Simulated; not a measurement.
`C[N](C)[Ge]([F])([F])[F]` + `[SiH3][O][ZnH]` → `[F][GeH]([F])[F]` + `C[N](C)[Zn][O][SiH3]` at 600 K and 1 bar (redistribution).

Calculated with an electronic-structure code (gas phase, PBE0-D4/def2-TZVP geometries, no zero-point term in ΔE). CCSD(T)/CBS adds triple-zeta CCSD(T) − MP2 to the extrapolated MP2 energy (def2 sets, frozen cores). For Ge outer-core shells are correlated without core-valence functions, which leaves a few kJ/mol of doubt a bond. Scalar relativity is left out up to krypton. Each species was taken in one conformer, which may not be the lowest.

| species | CCSD(T)/CBS energy (Eh) | H − E (kJ/mol) | S (J/(mol·K)) |
| --- | --- | --- | --- |
| `C[N](C)[Ge]([F])([F])[F]` | -2510.03269 | 314.7 | 522.1 |
| `[SiH3][O][ZnH]` | -2145.08513 | 139.5 | 398.4 |
| `[F][GeH]([F])[F]` | -2376.20168 | 80.2 | 351.9 |
| `C[N](C)[Zn][O][SiH3]` | -2278.90366 | 374.2 | 574.2 |

H − E and S are ideal-gas, rigid-rotor, harmonic terms from PBE0-D4/def2-TZVP, for one conformer and one mirror image of each species. 1 Eh = 2625.50 kJ/mol, R = 8.31446 J/(mol·K).

Problem. By hand: ΔE, ΔH, ΔS and ΔG.

Solution. ΔE = (-2376.20168) + (-2278.90366) − (-2510.03269) − (-2145.08513) = 0.01248 Eh = 32.8 kJ/mol. Δ(H − E) = 80.2 + 374.2 − 314.7 − 139.5 = 0.2, so ΔH = 33.0 kJ/mol. ΔS = 351.9 + 574.2 − 522.1 − 398.4 = 5.6 J/(mol·K). ΔG = 33.0 − 600 × (5.6)/1000 = 29.6 kJ/mol.

Problem. By hand: the equilibrium constant, and the temperature at which ΔG would vanish if ΔH and ΔS stayed fixed.

Solution. log₁₀ K = −ΔG/(RT ln 10) = -2.6. ΔG = 0 at ΔH/ΔS = 5893 K, far beyond where these terms or the molecules hold.

The number of gas molecules stays the same, so ΔS is small and ΔH decides. A doubt of 5 kJ/mol in ΔE shifts log₁₀ K by 0.4 here. Other conformers and mirror images would add mixing entropy, several J/(mol·K) or more a flexible species. Modes under 60 cm⁻¹, often nearly free rotors, make the harmonic entropy too high. These are equilibria of isolated gas molecules and say nothing of rates. Largest T1 diagnostic: 0.016 (customary marks: 0.02 for closed shells, 0.045 for open ones).

Wall times of runs on species here (5 to 15 atoms): PBE0-D4/def2-TZVP relaxation (4 runs), 9.5 s to 1.7 min each on 2 to 4 threads, plus one NVIDIA H100 GPU for 2 of the runs; PBE0-D4/def2-TZVP vibrational analysis (4 runs), 38 s to 2.9 min each on 2 to 4 threads, plus one NVIDIA H100 GPU for 2 of the runs. The processor was AMD EPYC 7R13 (where recorded). Some hosts and some GPUs were shared with other jobs. The program was a development build.
